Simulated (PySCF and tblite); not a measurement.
Values are calculated unless marked as measured or tabulated.
2 constitutional isomers of C8H14N2:

| isomer | SMILES |
| --- | --- |
| A | [CH2:1]=[CH:2]/[N:3]=[C:4](\[CH3:5])[C:6](=[CH2:7])[N:8]([CH3:9])[CH3:10] |
| B | [CH2:1]=[C:2]([C:3]#[N:4])[CH2:5][C@H:6]([CH2:7][CH3:8])[NH:9][CH3:10] |

Each isomer is a Boltzmann average at 298.15 K over at most 4 conformers: GFN2-xTB geometries, energies PBE0/6-31G* (D3(BJ) added where defined), GFN2-xTB thermal terms. Programs: PySCF with density fitting and tblite.

Question: Rank the isomers by free energy at 298.15 K.

Answer: 
```json
{"isomer": "B", "ΔG (kcal/mol)": "0.0", "ΔE, lowest conformer": "0.0", "conformers": "4", "largest weight %": "81", "rms dipole (D)": "3.57"}
{"isomer": "A", "ΔG (kcal/mol)": "16.0", "ΔE, lowest conformer": "19.1", "conformers": "2", "largest weight %": "50", "rms dipole (D)": "2.48"}
```

ΔG is for one enantiomer.

The conformer set may be incomplete (the search or the number kept was capped).

The calculation behind this (24 atoms in its input) took 9.8 min on one thread of Arm Neoverse V1, with a peak memory of 0.9 GiB. The host was shared, so the time is rough.
